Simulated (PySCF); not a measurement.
## A survey of 17O NMR shifts

- GFN2-xTB geometry
- σ from GIAO-PBE0/pcSseg-1
- code: PySCF 2.14.0 with density-fitted response routines
- isolated molecule, a single conformation, non-relativistic Hamiltonian, rapidly exchanging positions averaged

Shieldings were converted by a linear fit to measured shifts: 17O (scatter 10.7 ppm rms, 12.2 ppm with the 3 outliers that the fit left out vs liquid water, solution or neat liquid). Occasional misses reach two or three times the rms, and more in compound classes unlike the fitted ones.

**Question.** Give the 17O shifts of `COCO[SiH]([SiH3])[SiH3]`, `CC[SiH2]O[SiH2]O[SiH3]`, `CC(=O)N[SiH2]CCl`, `C=C(O[SiH2]O)OC(F)F`, `CC(=O)[C@@H]1[C@H](O[SiH3])O[C@H]1F`.

**Answer.** 
```csv
compound,environment,δ (ppm)
[CH3:1][O:2][CH2:3][O:4][SiH:5]([SiH3:6])[SiH3:7],O2: ether oxygen,16.7
[CH3:1][O:2][CH2:3][O:4][SiH:5]([SiH3:6])[SiH3:7],"O4: oxygen bonded to C, Si",-1.8
[CH3:1][CH2:2][SiH2:3][O:4][SiH2:5][O:6][SiH3:7],O4: oxygen bonded to 2 Si,13.2
[CH3:1][CH2:2][SiH2:3][O:4][SiH2:5][O:6][SiH3:7],O6: oxygen bonded to 2 Si,-2.0
CC(=O)N[SiH2]CCl,amide-type carbonyl oxygen,367.2
[CH2:1]=[C:2]([O:3][SiH2:4][OH:5])[O:6][CH:7]([F:8])[F:9],O6: ether oxygen,138.3
[CH2:1]=[C:2]([O:3][SiH2:4][OH:5])[O:6][CH:7]([F:8])[F:9],"O3: oxygen bonded to C, Si",100.5
[CH2:1]=[C:2]([O:3][SiH2:4][OH:5])[O:6][CH:7]([F:8])[F:9],"O5: oxygen bonded to Si, H",12.4
[CH3:1][C:2](=[O:3])[C@@H:4]1[C@H:5]([O:6][SiH3:7])[O:8][C@H:9]1[F:10],O3: ketone oxygen,586.4
[CH3:1][C:2](=[O:3])[C@@H:4]1[C@H:5]([O:6][SiH3:7])[O:8][C@H:9]1[F:10],O8: ether oxygen,99.7
[CH3:1][C:2](=[O:3])[C@@H:4]1[C@H:5]([O:6][SiH3:7])[O:8][C@H:9]1[F:10],"O6: oxygen bonded to C, Si",19.8
```

**Question.** Order these by 17O shift, lowest first.
A. Nc1cccnc1O[SiH3]
B. CC(=O)N[SiH2]CCl
C. C/C(C#N)=N/[SiH2]CC=O

**Answer.** A (59.5 ppm, oxygen bonded to C, Si), B (367.2 ppm, amide-type carbonyl oxygen), C (605.9 ppm, aldehyde oxygen).

In solution the two oxygens of a carboxylic acid give one averaged line by proton exchange, and hydrogen bonding shields acid and N–H amide carbonyl oxygens by tens of ppm; neither is in these numbers.

Time and hardware: 8 timed runs behind this (PBE0/pcSseg-1 NMR shielding; inputs of 15 to 19 atoms) needed 21 s to 2 min of wall time each (median 67 s), on one thread of various Arm Neoverse and Intel Xeon processors. The hosts were shared with other jobs.
